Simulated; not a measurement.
Program: an electronic-structure code. Geometries: PBE0-D4/def2-TZVP. ΔE: electronic, gas phase. CBS: MP2 limit from def2 TZ/QZ plus the TZ coupled-cluster correction, frozen cores. Functionals use def2-TZVPP. B3LYP here is the variant with VWN-RPA as its local correlation; programs differ in this. Each species was taken in one conformer, which may not be the lowest.

Reaction (redistribution): `[OH][Al]([OH])[F]` + `C#C[SiH]1CS1` → `C#[C][Al]([OH])[OH]` + `F[SiH]1CS1`

(1) Is it downhill or uphill in electronic energy at CCSD(T)/CBS, and by how much? (An estimate is asked.)

(2) What do these levels give: revPBE-D4, B3LYP-D4, ωB97X-V, revPBE, BLYP, B3LYP, CAM-B3LYP, HF/def2-SVP, MP2/def2-SVP, CCSD/def2-SVP, MP2/def2-TZVPP, MP2/CBS(def2)? (Estimate.)

(3) What do rigid-rotor, harmonic-oscillator terms from PBE0-D4/def2-TZVP frequencies (298.15 K, 1 bar) make of the CCSD(T)/CBS value? (An estimate is asked.)

Largest T1 diagnostic among the species: 0.013.

Results:

(1) The calculation gave: Uphill: ΔE = +23.3 kJ/mol.

(2) Computed: revPBE-D4 27.7, B3LYP-D4 23.1, ωB97X-V 18.9, revPBE 23.4, BLYP 21.1, B3LYP 20.3, CAM-B3LYP 18.3, HF/def2-SVP 24.6, MP2/def2-SVP 37.3, CCSD/def2-SVP 32.6, MP2/def2-TZVPP 28.6, MP2/CBS(def2) 29.3 kJ/mol.

(3) The calculation gave: ΔZPE = -0.2 kJ/mol, ΔH = +23.2 kJ/mol, ΔS = 7 J/(mol·K), ΔG = +21.0 kJ/mol.

Leaving LDA and LC-ωPBE aside and taking each functional with its dispersion term where it has one, the values, not all of them listed here, spread over 10.4 kJ/mol, from B97M-V to revPBE-D4. At CCSD(T), def2-SVP lies +9.6 kJ/mol from the extrapolated value and def2-TZVPP −0.7 kJ/mol. In def2-TZVPP, CCSD(T) changes the Hartree–Fock value by +10.0 kJ/mol (the triples alone add +1.2 kJ/mol) and MP2 changes it by +16.1 kJ/mol.

Wall times of runs on species here (6 to 9 atoms): revPBE-D4/def2-TZVPP single point (4 runs), 1.5 to 11 s each; LC-wPBE/def2-TZVPP single point (3 runs), 3.1 to 14 s each; PBE0-D4/def2-TZVPP single point (4 runs), 3.2 to 16 s each; wB97X-V/def2-TZVPP single point (4 runs), 7 to 36 s each; PBE0-D4/def2-TZVP relaxation (4 runs), 20 s to 2 min each; PBE0-D4/def2-TZVP vibrational analysis (4 runs), 79 s to 11 min each. They ran on 2 threads of AMD EPYC 7571 or Intel Xeon Platinum 8259CL (where recorded). Some hosts were shared with other jobs. The program was a development build.
